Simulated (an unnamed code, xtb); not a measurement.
## Two isomers of C4H6O3S

Structure X: `C[C@@H]1OC(=O)C[S@]1=O`, a singlet. Structure Y: `O=C(O)[C@@H]1CC[S@@]1=O`, a singlet. Both are isolated molecules in the gas phase, relaxed with PBE-D3(BJ)/def2-SVP; each stands in its lowest conformer found.

Energies in hartree; the thermal terms are from GFN2-xTB frequencies at re-optimised GFN2-xTB minima (ideal gas, soft modes damped towards free rotors, one conformer each, 298.15 K, 1 atm) and include the zero-point energy:

|  | X | Y |
| --- | --- | --- |
| E, CCSD(T)/def2-SVP | −777.908305 | −777.911170 |
| E, MP2/def2-SVP | −777.816112 | −777.820820 |
| E, MP2/def2-TZVPP | −778.745296 | −778.746369 |
| zero-point energy | 0.099001 | 0.099672 |
| H(298 K) − E | 0.108126 | 0.108709 |
| G(298 K) − E | 0.065849 | 0.066329 |

Problem. Correct the CCSD(T) difference for the basis set by the MP2 change, then work out ΔE, ΔE₀, ΔH and ΔG for X → Y in kJ/mol (1 Eh = 2625.50 kJ/mol) and the equilibrium ratio [Y]/[X].

Solution. 1. Differences Y − X: CCSD(T) −0.002865, MP2 in the small set −0.004708, MP2 in the large set −0.001073 Eh.
2. ΔE = −0.002865 + (−0.001073 − (−0.004708)) = +0.000770 Eh = +2.02 kJ/mol.
3. ΔE₀ = ΔE + ΔZPE = +0.000770 + (+0.000671) Eh = +3.78 kJ/mol.
4. ΔH = ΔE + (+0.000583) Eh = +3.55 kJ/mol.
5. ΔG = ΔE + (+0.000480) Eh = +3.28 kJ/mol, so ΔS = (ΔH − ΔG)/T = +0.9 J/(mol K).
6. kT = 0.9442 mEh, so K = [Y]/[X] = exp(−ΔG/kT) = exp(−1.32) ≈ 0.27.

The two are too close for this level to say which is favoured. An error of 4 kJ/mol in ΔG would change K by a factor of 5. Mirror images and further conformers aren't counted.

As drawn, Y has 1 C–C, 1 O–H in place of 1 C–O, 1 C–H. Structure X has a 5-membered ring, Y a 4-membered ring.

Other levels gave ΔE = +23.4 (GFN2-xTB); +68.0 (HF/STO-3G, GFN2-xTB geometries); +0.8 (r2SCAN-D4/def2-SVP, GFN2-xTB geometries); −1.7 (PBE-D3(BJ)/def2-SVP); +9.4 (HF/def2-SVP); −12.4 (MP2/def2-SVP); −7.5 (CCSD(T)/def2-SVP) kJ/mol. The correlated steps freeze 12 core orbitals. Programs: unnamed code, xtb 6.7.1.

Wall time of the runs with 14 atoms in the input: unnamed code (10 runs), 0.24 to 50 s each. They ran on 4 threads of Arm Neoverse V1. Each time covers all that its run computed. The hosts were shared, and the unnamed code was a development build.
